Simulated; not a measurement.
Problem. Isoelectronic series with 21 electrons, each ion in its NIST ground configuration. All-electron calculation, scalar-relativistic Kohn-Sham, LDA (Slater exchange, Perdew-Wang correlation), spin-unpolarised, spherical densities, point nucleus. Program: a radial shooting solver on a logarithmic mesh with Libxc functionals. Total energies (hartree) and orbital eigenvalues (eV) (* marks an orbital that is empty in some or all of the ions):

ion    configuration  E (hartree)         3d        4s*
Sc      [Ar] 3d1 4s2   -762.31987    -3.4262    -4.2925
Cu8+        [Ar] 3d3  -1629.34133  -181.2716  -113.9370
Rb16+       [Ar] 3d3  -2848.19961  -573.3687  -345.0526
I32+        [Ar] 3d3  -6387.75479  -1947.787  -1159.251
Pm40+       [Ar] 3d3   -8744.3839  -2930.135  -1751.071
Tm48+       [Ar] 3d3  -11525.9087  -4111.035  -2475.489
Ir56+       [Ar] 3d3  -14767.5690  -5492.516  -3342.827
At64+       [Ar] 3d3  -18516.4252  -7077.030  -4367.113
Np72+       [Ar] 3d3  -22837.2108  -8867.409  -5567.834
Md80+       [Ar] 3d3  -27823.1720  -10866.81  -6973.148
Mt88+       [Ar] 3d3  -33618.4240  -13078.59  -8626.378

Estimate the row of Rh24+ ([Ar] 3d3).

Solution. E (hartree) -4429.19343; 3d -1162.468; 4s* -692.4019.

Run times: 12 timed runs behind this took 0.08 to 0.1 s of wall time each (median 0.09 s), on one thread (processor not recorded).
